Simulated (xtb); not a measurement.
Br₂Hg (SMILES [Br][Hg][Br]), singlet, from a rough starting geometry (GFN-xTB shapes and energies of metal compounds can be far from the true ones).

The xtb input:
```
$ xtb mol.xyz --gfn 2 --opt vtight --json

# file mol.xyz
3

Hg     0.03141765     0.01800527     0.01399538
Br    -0.21565646     1.91089460    -1.48243989
Br     0.18649748    -1.91479607     1.50447091
```

Task: What does this run give for the dipole moment, HOMO-LUMO gap?

Result: 
| Item | Result |
|---|---|
| dipole moment | 0.00 D |
| HOMO-LUMO gap | 4.43 eV |
